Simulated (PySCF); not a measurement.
What went wrong, or what changed?

The sound run of Pm(CN)3 (singlet in the valence; each metal's 4f electrons, 4 of them, lie in its core potential, out of spins and levels) uses PySCF 2.14.0, RKS PBE, Pm lcecp-1-SVP with ECP50, C def2-SVP, N def2-SVP; non-relativistic Hamiltonian with scalar-relativistic core potentials where named; density fitting; no spin-orbit coupling, grid (50, 194), threshold 1e-8 and 55 cycles at the relaxed geometry. This run differs:

```python
mol = gto.M(atom='''
Pm     0.00000    -0.00000     0.36894
C      2.33724    -0.00003    -0.18611
N      3.50571    -0.00005    -0.35761
C     -1.16860     2.02413    -0.18611
N     -1.75281     3.03605    -0.35761
C     -1.16865    -2.02410    -0.18611
N     -1.75289    -3.03601    -0.35761''',
    basis={'Pm': 'lcecp-1-SVP', 'C': 'def2-SVP', 'N': 'def2-SVP'},
    ecp={'Pm': 'lcecp-1-SVP'},
    charge=0, spin=0)
mf = dft.RKS(mol, xc='PBE')
mf.grids.atom_grid = (50, 194)  # f atoms: unpruned, at least (60, 302)
mf = mf.density_fit()  # fitting sets: Pm AutoAux, C def2-universal-JKFIT, N def2-universal-JKFIT
mf.conv_tol = 1e-08; mf.max_cycle = 75
mf.kernel(mf.get_init_guess(key='1e'))
mf.nuc_grad_method().kernel()
```

Question: What was changed, and how did it end?

Answer: The start was changed to the bare core Hamiltonian. It converged in 18 cycles, 0.000 eV from the sound run, largest force component 0.01 eV/Å. The cycle limit differs too. No harm here: the result survives it.
```
init E= -288.110778723747
cycle= 1 E= -289.196542003981  delta_E= -1.09  |g|= 5.77  |ddm|= 37.6
cycle= 2 E= -278.129575238636  delta_E= 11.1  |g|= 7.78  |ddm|= 33.1
cycle= 3 E= -298.567906897499  delta_E= -20.4  |g|= 4.42  |ddm|= 12.3
cycle= 4 E= -262.150478402782  delta_E= 36.4  |g|= 8.44  |ddm|= 13.7
cycle= 5 E= -303.254659634577  delta_E= -41.1  |g|= 4.11  |ddm|= 11.7
...
cycle= 16 E= -312.139779764478  delta_E= -8.15e-07  |g|= 0.000369  |ddm|= 0.00208
cycle= 17 E= -312.139779808434  delta_E= -4.4e-08  |g|= 8.04e-05  |ddm|= 0.000549
cycle= 18 E= -312.139779810275  delta_E= -1.84e-09  |g|= 1.77e-05  |ddm|= 0.000101
Extra cycle  E= -312.139779809793  delta_E= 4.81e-10  |g|= 4.71e-05  |ddm|= 6.05e-05
converged SCF energy = -312.139779809793
```

Run from Python with OMP_NUM_THREADS=2; the lines above give its settings.
It took 8.6 s on 2 threads of Arm Neoverse V1 (shared host).

An lcecp potential fixes the number of 4f electrons, so in runs with it no electron can move into or out of that shell.
